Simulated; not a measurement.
Reactions of `C[SiH2]S[SiH](C)Cl`.

Computed with an electronic-structure code on PBE0-D4/def2-TZVP structures; ΔE is electronic, products minus reactants. CCSD(T)/CBS is the MP2 limit (def2-TZVPP, def2-QZVPP) plus CCSD(T) − MP2 in def2-TZVPP, frozen cores. This one scheme is used for every species. DFT in def2-TZVPP. For As, Ge outer-core shells are correlated without core-valence functions, which leaves a few kJ/mol of doubt a bond. Scalar relativity is left out up to krypton. One conformer a species, not always the lowest.

```csv
reaction,CCSD/CBS(def2) (kcal/mol),PBE-D4 (kcal/mol),CCSD(T)/CBS(def2) (kcal/mol)
`C[SiH2]S[SiH](C)Cl` + `[SH][Ge][SH]` → `C[S][Ge][SH]` + `C[SiH2]S[SiH2]Cl`,16.7,16.1,16.5
`C[SiH2]S[SiH](C)Cl` + `[AsH3]` → `C[SiH2][AsH2]` + `C[SiH](S)Cl`,9.5,9.1,9.9
`C[SiH2]S[SiH](C)Cl` + `N=CF` → `C/N=C\F` + `C[SiH2]S[SiH2]Cl`,18.7,18.0,18.9
`C[SiH2]S[SiH](C)Cl` + `OB(O)O` → `C[SiH2]OB(O)O` + `C[SiH](S)Cl`,-7.1,-2.9,-6.0
`C[SiH2]S[SiH](C)Cl` + `O[SiH3]` → `C[SiH2]O[SiH3]` + `C[SiH](S)Cl`,-10.9,-6.2,-9.6
`C[SiH2]S[SiH](C)Cl` + `[NH2][AlH2]` → `C[SiH2][NH][AlH2]` + `C[SiH](S)Cl`,3.0,5.6,3.7
`C[SiH2]S[SiH](C)Cl` + `OC(F)(F)F` → `C[SiH2]OC(F)(F)F` + `C[SiH](S)Cl`,-6.5,-2.6,-5.5
```

Largest T1 diagnostic: 0.014, for `[SH][Ge][SH]`.

Wall times of runs on species here: PBE0-D4/def2-TZVP vibrational analysis (9 runs), 4.7 s to 6.1 min each. They ran on 2 threads of Arm Neoverse V1 or Arm Neoverse V2 (where recorded). Some shared hosts; development build.
